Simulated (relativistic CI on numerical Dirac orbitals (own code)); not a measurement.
# Sensitivity of the levels of Es72+ to α and to the nuclear radius

Method of calculation: Dirac-Coulomb-Breit CI, KLI orbitals optimised for each configuration, derivatives by finite differences, unscaled Slater integrals, QED left out (own radial code, finite nucleus).

CI space (outside the closed core [Ne]): 3s2 3p6 3d9, 3s2 3p5 3d10, 3s 3p6 3d10, 3s2 3p6 3d8 4s, 3s2 3p6 3d8 4p, 3s2 3p4 3d10 4s, 3s2 3p6 3d8 4d, 3s2 3p5 3d9 4s. Levels of other configurations are missing.

With x = (α/α₀)² − 1 an excitation energy changes as ω = ω₀ + qx; K = 2q/ω₀ is the relative enhancement. Terms are leading LS components, so labels can repeat. The field-shift factor is F = δν/δ⟨r²⟩ for the transition from the lowest level.

Lowest level 3s2 3p6 3d9 2D_5/2.

```csv
Level,ω₀ (cm⁻¹),q (cm⁻¹),K,F (GHz/fm²)
3s2 3p6 3d9 2D_3/2,2156261,2.232e+06,2.07,250
3s2 3p5 3d10 2P°_3/2,6799666,2.639e+06,0.776,502
3s2 3p5 3d10 2P°_1/2,17879533,1.938e+07,2.17,-11900
3s 3p6 3d10 2S_1/2,21135467,2.043e+07,1.93,-87600
3s2 3p6 3d8 4s 4F_9/2,25866545,-7.998e+06,-0.618,33000
3s2 3p6 3d8 4s 2F_7/2,25905985,-7.983e+06,-0.616,32900
3s2 3p6 3d8 4s 2D_5/2,25987243,-7.981e+06,-0.614,33000
3s2 3p6 3d8 4s 2D_3/2,26008150,-7.971e+06,-0.613,32900
3s2 3p6 3d8 4s 2S_1/2,26247157,-7.945e+06,-0.605,32900
3s2 3p6 3d8 4p 4D°_7/2,27216038,-7.572e+06,-0.556,5880
3s2 3p6 3d8 4p 2G°_9/2,27233394,-7.577e+06,-0.556,5840
3s2 3p6 3d8 4p 2P°_3/2,27335772,-7.56e+06,-0.553,5880
3s2 3p6 3d8 4p 2F°_5/2,27345240,-7.562e+06,-0.553,5860
```

At this charge energies of transitions that change n are usually good to better than 1 %, and those within a shell (Δn = 0) to a few per cent.
